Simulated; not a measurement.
A set of 12 reactions (ligand exchange), with CCSD(T)/CBS values in kJ/mol:

| reaction | ΔE |
| --- | --- |
| `B[SiH](C)OC` + `CCCO` → `BOCCC` + `CO[SiH2]C` | -179.8 |
| `B[CH2][Zn][GaH2]` + NH₃ → `B[CH2][Zn][NH2]` + `[GaH3]` | 32.1 |
| `[CH3][Ga]([F])[Br]` + `CNC` → `C[N](C)[Ga]([F])[Br]` + CH₄ | -45.7 |
| `O[CH2][GeH2][OH]` + HBr → `[OH][GeH2][Br]` + CH₃OH | -111.2 |
| `C[N](C)[Al]([Cl])[Cl]` + `O[SiH3]` → `[SiH3][O][Al]([Cl])[Cl]` + `CNC` | -62.1 |
| `C[SiH](N)CO` + NH₃ → `C[SiH](N)N` + CH₃OH | -70.8 |
| `C[Si](Cl)(Cl)[GeH3]` + `BNC` → `B[N](C)[GeH3]` + `C[SiH](Cl)Cl` | 16.1 |
| `[SiH3][SiH]1COC1` + `C=CN[SiH2]Cl` → `C=CN([SiH3])[SiH2]Cl` + `C1OC[SiH2]1` | -35.6 |
| `[Se]=C[S][SbH2]` + HI → `[SbH2][I]` + `SC=[Se]` | -50.7 |
| `F[CH2][In]([SH])[Cl]` + CH₃OH → `C[O][In]([SH])[Cl]` + `CF` | -56.1 |
| `FC[O][GeH3]` + `CBS` → `CB[S][GeH3]` + `OCF` | -19.3 |
| `N=[C](F)[Zn][F]` + `CNC` → `C[N](C)[Zn][F]` + `N=CF` | -10.1 |

Isolated molecules relaxed with PBE0-D4/def2-TZVP; ΔE leaves out vibrations. CCSD(T)/CBS is the MP2 limit (def2-TZVPP, def2-QZVPP) plus CCSD(T) − MP2 in def2-TZVPP, frozen cores. This one scheme is used for every species. Functionals use def2-TZVPP. B3LYP here is the variant with VWN-RPA as its local correlation; programs differ in this. def2 core potentials past Kr. For Br, Ga, Ge, I, In, Sb, Se outer-core shells are correlated without core-valence functions, which leaves a few kJ/mol of doubt a bond. Scalar relativity is left out up to krypton. Each species was taken in one conformer, which may not be the lowest.

(1) Give the mean, mean absolute and largest difference (level minus CCSD(T)/CBS, kJ/mol) for: r2SCAN-D4, PBE0-D4, B3LYP-D4, ωB97X-V, ωB97M-V, B2PLYP, r2SCAN, PBE0, HF/def2-TZVPP, MP2/def2-TZVPP, CCSD/def2-TZVPP, CCSD(T)/def2-TZVPP, SCS-MP2/def2-QZVPP, HF/CBS(def2). (Estimate.)

The largest T1 diagnostic in the set is 0.017, for `N=[C](F)[Zn][F]` (customary mark 0.02).

CCSD(T)/CBS is a level of theory with its own doubt, and the functionals carry their triple-zeta basis error, so these figures describe this set and don't rank the functionals.

## Answers

(1) The program gave:
| level | mean | mean absolute | largest |
| --- | --- | --- | --- |
| r2SCAN-D4 | 2.4 | 4.5 | 12.0 |
| PBE0-D4 | 5.5 | 7.6 | 17.0 |
| B3LYP-D4 | 2.0 | 3.9 | 7.6 |
| ωB97X-V | 1.1 | 3.4 | -7.1 |
| ωB97M-V | 1.4 | 3.7 | 8.5 |
| B2PLYP | -0.7 | 3.7 | -7.8 |
| r2SCAN | 2.4 | 4.8 | 13.3 |
| PBE0 | 5.7 | 8.3 | 22.2 |
| HF/def2-TZVPP | -6.6 | 10.7 | -24.8 |
| MP2/def2-TZVPP | -3.7 | 5.5 | -13.1 |
| CCSD/def2-TZVPP | -0.5 | 2.6 | -5.1 |
| CCSD(T)/def2-TZVPP | 0.1 | 2.7 | 7.0 |
| SCS-MP2/def2-QZVPP | -4.5 | 5.3 | -10.1 |
| HF/CBS(def2) | -7.7 | 11.2 | -26.7 |

Wall-clock times of runs on species here (2 to 14 atoms): PBE0-D4/def2-TZVPP single point (43 runs), 0.25 to 6.5 s each on 2 to 4 threads, plus one NVIDIA H100 GPU for 2 of the runs; wB97X-V/def2-TZVPP single point (43 runs), 0.75 to 14 s each on 2 to 4 threads, plus one NVIDIA H100 GPU for 2 of the runs; MP2/def2-QZVPP single point (31 runs), 4 to 39 s each on 2 to 4 threads, plus one NVIDIA H100 GPU for 3 of the runs; PBE0-D4/def2-TZVP vibrational analysis (40 runs), 1.7 s to 4.3 min each on 2 to 4 threads, plus one NVIDIA H100 GPU for 3 of the runs. They ran on various AMD EPYC, Arm Neoverse and Intel Xeon processors (where recorded). Some hosts and some GPUs were shared, so the times are rough. The program was a development build.
